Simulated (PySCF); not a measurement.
Compound: C6H9OSi (doublet state).
Cartesian coordinates in Å at the GFN2-xTB level; atoms count from 1:
```
atom  x, y, z in Å
C1    -0.278    2.262   -1.328
C2     0.118    1.182   -0.996
C3     0.599   -0.105   -0.561
Si4    1.966    0.108    0.774
C5    -0.545   -0.942    0.080
C6    -0.817   -0.463    1.438
C7    -1.719   -0.839   -0.883
O8    -2.807   -0.406   -0.648
H9    -0.634    3.200   -1.635
H10    0.986   -0.639   -1.435
H11    1.587    1.114    1.758
H12    2.193   -1.206    1.375
H13    3.173    0.540    0.059
H14   -0.232   -1.993    0.090
H15   -1.009   -1.154    2.235
H16   -1.140    0.554    1.562
H17   -1.449   -1.201   -1.896
```

The hyperfine couplings belong to this conformer and change with its torsions.

As a line formula: `C#C[C@@H]([SiH3])[C@@H]([CH2])C=O` [radical].

The calculation used UKS B3LYP, pcH-1 on C H O Si, non-relativistic, mean-field spin-orbit, GIAO in PySCF. Isolated species at its GFN2-xTB geometry (one conformer only). A GFN2-xTB geometry isn't a minimum of the functional, and hyperfine couplings can be far from their values at a DFT geometry. The SCF solution wasn't tested for stability.

The largest Mulliken spin populations are on C6 (+1.04) and C5 (-0.08). No atom but C6 exceeds +0.15. The angles at C6 add up to 357.0°, so it is nearly planar; its axial dipolar tensor and the negative couplings of its protons fit spin in a p orbital normal to that plane.

(1) McConnell's relation a(H) = Q·ρ ties the coupling of a proton on a planar π carbon to the spin population of that carbon. What Q do the computed values give?

## Answers

(1) 
| H | C | ρ(C) | a(H) (G) | a/ρ (G) |
| --- | --- | --- | --- | --- |
| H15 | C6 | +1.043 | -19.82 | -19.0 |
| H16 | C6 | +1.043 | -19.44 | -18.6 |

These protons share one ρ (within 0.01), so their mean ratio, Q = -18.8 G, is no test of linearity. In every row coupling and population have opposite signs.

Couplings in gauss use g_iso = 2.0026.

The PySCF run behind this (17 atoms in its input) took 2.1 min of wall time on one thread of Arm Neoverse V1, with a peak memory of 0.96 GiB. The host was shared, so the time is rough.
